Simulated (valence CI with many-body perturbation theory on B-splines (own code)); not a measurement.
Valence orbitals of Sg⁶⁵⁺

Method: relativistic CI+MBPT: five valence electrons over a frozen Dirac-Fock core [Kr], a basis of 7 s, 7 p, 8 d, 6 f, 4 g, 1 h functions for each j, with the one-electron correlation potential Σ1 (screened to all orders), the two-electron term Σ2, the three-electron term Σ3, Breit, model QED; selected single and double excitations, second order for the rest (own B-spline code, finite nucleus).

No measured spectrum was set against this ion. As an estimate, large intervals hold to a few tenths of a per cent, small ones and those within an open d or f shell to about a per cent. The list stops below the first excitations out of the core. Only levels of the ground parity were solved; by the run's estimate the other parity begins above the list, which can be wrong where configurations are misplaced.

These are the spectroscopic orbitals of the CI (the correlating ones are not listed), shaped by the core and the other valence electrons. h is the expectation value of the core's Dirac-Fock operator, without the valence repulsion; Σ1 is computed up to l = 3 at one energy for each symmetry, that of its lowest orbital but kept below the first core excitation, so for empty shells it is not the orbital's own correlation shift; Breit and QED include the response of the core.

```
Orbital  h (hartree)  Σ1 (cm⁻¹)  Breit (cm⁻¹)  QED (cm⁻¹)  ⟨r⟩ (bohr)
  5s1/2      -132.72     -13769         27415       19692      0.4085
  6s1/2       -87.16      -5556         14440       10647      0.6219
  7s1/2      -61.648      -2924          8375        6342      0.8818
  5p1/2      -129.05     -14582         41599        3735      0.4072
  6p1/2       -85.15      -6065         22457        2057      0.6237
  7p1/2      -60.432      -3234         12971        1237      0.8868
  5p3/2      -117.89     -10649         18746        4112      0.4487
  6p3/2      -79.116      -4759         10511        2332      0.6731
  7p3/2      -56.796      -2624          7454        1428      0.9451
  4d3/2      -185.04     -26567         40379       -2318      0.2496
  5d3/2      -112.55     -13164         18229        -792      0.4386
  6d3/2      -76.166      -6152          9994        -403      0.6716
  4d5/2       -180.4     -24375         25650        -243      0.2576
  5d5/2      -110.39     -12719         11844         113      0.4483
  6d5/2      -74.967      -5880          6588        89.0      0.6832
  4f5/2      -168.11     -50868         16364       -2845      0.2299
  5f5/2      -104.95     -12946          7259       -1106      0.4284
  4f7/2      -166.63     -40829          6980       -1815      0.2334
  5f7/2      -104.23     -11955          3193        -641      0.4323
  5g7/2      -100.12                      501        -566      0.3936
  5g9/2      -99.822                     -681        -353      0.3957
```

Among the shells of the start configuration 4d5, Σ1 is largest in size for 4d3/2, where it is 0.065 % of h.

Lowest root of each symmetry, sizes in configuration state functions:

```csv
J,Parity,Roots,Reference,Variational,Second order,Change by selected CI (cm⁻¹),Change by second order (cm⁻¹)
1/2,even,3,77,19171,157653,-12400,-21
3/2,even,4,141,25317,302256,-10853,-37
5/2,even,6,183,25403,406866,-10959,-58
7/2,even,5,192,24066,456839,-10615,-130
9/2,even,4,181,24214,551821,-11254,-133
11/2,even,2,150,24106,402316,-10705,-42
13/2,even,1,112,19481,323621,-10538,-28
```

The calculation behind this took 2.8 min of wall time on one thread of Arm Neoverse V1. The host was shared with other jobs.
